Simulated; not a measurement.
Species: Ds CI. Configuration: [Ne].

Calculated with a radial shooting solver on a logarithmic mesh with Libxc functionals: scalar-relativistic Kohn-Sham, r2SCAN, spin-polarised, spherical densities, finite nucleus; meta-GGA in the generalised Kohn-Sham scheme; Fermi nuclear charge, rms radius 6.05 fm (estimated from 0.836 A^(1/3) + 0.57 fm).

Energy parts (eV):
total: -757911.80
kinetic: 1091607.22
electron-nucleus: -1880331.64
Hartree: 37430.12
exchange-correlation: -6617.50

Orbitals (lengths in bohr, moments of r in powers of bohr; r(max) is where P^2 peaks):
| orbital | occ. | eigenvalue (eV) | r(max) |
|---|---|---|---|
| 1s | 2 | -195001.0 | 0.005530 |
| 2s | 2 | -48260.53 | 0.03533 |
| 2p | 6 | -39406.67 | 0.03231 |

The highest occupied level is 2p at -39407 eV. For comparison, the ionisation energy in NIST's Atomic Spectra Database is 37400 eV (theoretical). In exact Kohn-Sham theory the highest level is minus the ionisation energy, but local and semilocal functionals leave it too shallow, through self-interaction and a potential that decays too fast; potentials with the right tail come closer. Summed over all electrons, <r^2> = 0.01746 bohr^2, which gives a Langevin (diamagnetic) susceptibility term of -0.0138 x 10^-6 cm^3/mol. The electron density at the nucleus is 3.214e+07 e/bohr^3 (large components only). The density falls to 0.001 e/bohr^3 at r = 0.21 bohr.

Beside tabulated values, note that scalar-relativistic runs lack spin-orbit coupling.

Run time: the run behind this took 0.08 s (wall time) on one thread (processor not recorded).
